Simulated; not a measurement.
All-electron atom: P I in [Ne] 3s2 3p3. Method: scalar-relativistic Kohn-Sham, OLYP, spin-polarised, spherical densities, finite nucleus; open shells are filled with parallel spins first; Fermi nuclear charge, rms radius 3.1889 fm; computed with a radial shooting solver on a logarithmic mesh with Libxc functionals.

Unscreened Slater integrals over Kohn-Sham orbitals (hartree). They are taken over the spin-up orbitals.

| integral | value |
|---|---|
| F0(3p,3p) | 0.39382 |
| F2(3p,3p) | 0.19712 |
| F0(3p,3s) | 0.43049 |
| G1(3p,3s) | 0.27972 |
| F0(3p,2p) | 0.54115 |
| F2(3p,2p) | 0.078232 |
| G0(3p,2p) | 0.030442 |
| G2(3p,2p) | 0.029671 |
| F0(3p,2s) | 0.53680 |
| G1(3p,2s) | 0.023503 |
| F0(3s,3s) | 0.47882 |
| F0(3s,2p) | 0.63776 |
| G1(3s,2p) | 0.042288 |
| F0(3s,2s) | 0.63359 |
| G0(3s,2s) | 0.033769 |
| F0(2p,2p) | 1.8993 |
| F2(2p,2p) | 0.87585 |
| F0(2p,2s) | 1.8091 |
| G1(2p,2s) | 1.0767 |
| F0(2s,2s) | 1.7500 |

Derived for the open shells (J is the average intra-shell exchange parameter used in DFT+U). 3p: J = F2/5 = 0.03942 hartree.

Time and hardware: the run behind this took 0.13 s of wall time on one thread (processor not recorded).
